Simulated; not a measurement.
A nudged elastic band was laid between two geometries of Cl3H3NOTa + H2 (11 atoms, charge 0, multiplicity 1).

These are results of RKS PBE-D4/def2-SVP, not measurements.

```yaml
movable_images: 7
climbing_image: yes
spring: 5.0 eV/Å²
optimiser: quadratic models (default)
start_path: through a guess of the saddle point
force_threshold: 0.05 eV/Å
iteration_limit: 60
end_points: relaxed
```

First end point:

```xyz
11
Properties=species:S:1:pos:R:3
Ta -0.243 0.449 0.071
O 1.494 1.184 0.148
H 2.435 1.345 -0.022
N 0.152 -0.534 1.726
H -0.496 -1.189 2.172
H 1.043 -0.463 2.227
Cl 0.268 -0.517 -2.011
Cl -1.300 2.508 0.325
Cl -2.304 -0.710 0.062
H 2.121 -3.019 0.002
H 1.771 -2.631 -0.564
```

Last end point:

```xyz
11
Properties=species:S:1:pos:R:3
Ta -0.241 -0.317 -0.039
O 2.013 0.209 -0.444
H 2.247 1.044 0.015
N 0.113 -0.815 1.851
H 0.512 -1.671 2.244
H -0.313 -0.249 2.600
Cl -0.210 -0.870 -2.324
Cl -0.031 2.028 0.310
Cl -2.532 -0.669 0.113
H 0.761 -1.778 -0.056
H 2.621 -0.489 -0.133
```

Question: What changes between the two ends?

Answer: Bonds broken: H10–H11. Bonds formed: Ta1–H10, O2–H11. Cl3H3NOTa + H2 becomes Cl3H5NOTa.

Question: What energy profile does the band end with?

Answer: The forces met the threshold. The highest image is number 5 of 0 to 8, 139.7 kJ/mol above the first end and 68.4 kJ/mol above the last; the last end lies 71.4 kJ/mol above the first. A vibrational analysis at the climbing image gives one clearly imaginary mode, 1016i cm⁻¹: a first-order saddle point. The orbitals stay closed-shell, which can raise the energy where a bond breaks towards radicals; this wasn't checked here.

```tsv
image	path coordinate (Å)	energy (kJ/mol)	H10–H11 (Å)	Ta1–H10 (Å)	O2–H11 (Å)
0	0.00	0.0	0.77	4.20	3.89
1	0.74	2.5	0.77	3.67	3.58
2	1.49	10.6	0.77	3.20	3.11
3	2.23	22.6	0.77	2.81	2.55
4	2.98	50.0	0.78	2.31	1.96
5	3.72	139.7	1.06	1.95	1.23
6	4.87	94.7	2.00	1.78	0.98
7	6.03	85.9	2.20	1.78	0.98
8	7.18	71.4	2.26	1.77	0.98
```

Question: What is the geometry of the highest image?

Answer: 
```xyz
11
Properties=species:S:1:pos:R:3
Ta -0.146 -0.253 -0.120
O 1.906 0.385 -0.138
H 2.343 0.681 0.683
N 0.211 -0.487 1.845
H -0.427 -1.025 2.444
H 1.062 -0.286 2.383
Cl -0.114 -0.505 -2.470
Cl -0.840 1.973 -0.166
Cl -2.039 -1.548 0.211
H 1.172 -1.672 -0.322
H 1.813 -0.840 -0.213
```

Question: What are the harmonic wavenumbers there?

Answer: 1016i, 41, 54, 119, 138, 152, 169, 231, 289, 347, 361, 370, 381, 520, 525, 572, 612, 656, 714, 1095, 1295, 1473, 1679, 1809, 3448, 3540, 3719 cm⁻¹.

Time of the run: 6.4 min on 4 threads of Arm Neoverse V2 (shared host), peak memory 0.23 GiB.
